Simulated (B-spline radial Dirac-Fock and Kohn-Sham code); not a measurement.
Internal conversion coefficients of Mc at 499 keV

Z = 115 (moscovium), transition energy 499 keV. These are calculated numbers from a radial atomic solver; the model is a Dirac-Hartree-Slater potential of the neutral atom with a Latter tail (no hole, which puts coefficients of high multipoles low close above an edge), finite nucleus with surface currents. Subshells that would emit electrons below 1 keV are left out.

```csv
subshell,electron energy (keV),E1,E3,E4,E5,M2
K,292.39,0.0202,0.156,0.274,0.450,2.45
L1,456.33,0.00335,0.142,0.484,1.49,0.868
L2,457.22,0.00156,0.481,1.99,6.94,0.214
L3,469.98,0.000403,0.0373,0.138,0.526,0.0339
M1,487.45,0.000803,0.0440,0.163,0.545,0.234
M2,487.93,0.000409,0.147,0.641,2.37,0.0638
M3,491.03,0.000118,0.0122,0.0463,0.187,0.0111
M4,491.83,3.95e-06,0.000352,0.00796,0.0876,0.000273
M5,492.34,3.88e-06,0.000252,0.00278,0.0196,1.02e-05
N1,495.63,0.000235,0.0137,0.0522,0.178,0.0704
N2,495.88,0.000120,0.0447,0.198,0.746,0.0193
N3,496.78,3.57e-05,0.00381,0.0145,0.0597,0.00346
N4,497.17,1.42e-06,0.000129,0.00297,0.0331,0.000101
N5,497.31,1.39e-06,9.36e-05,0.00104,0.00742,3.67e-06
N6,497.82,7.33e-09,3.42e-07,1.88e-06,3.90e-05,2.74e-08
N7,497.86,1.03e-08,1.26e-07,1.45e-06,2.82e-05,2.05e-08
total,,0.0274,1.11,4.12,14.0,4.00
```

Q: For a pure M2 transition, what fraction of decays emits a photon?

A: 1/(1 + α) = 0.200 with the total α = 4.00; the total includes the outer subshells that are not listed.
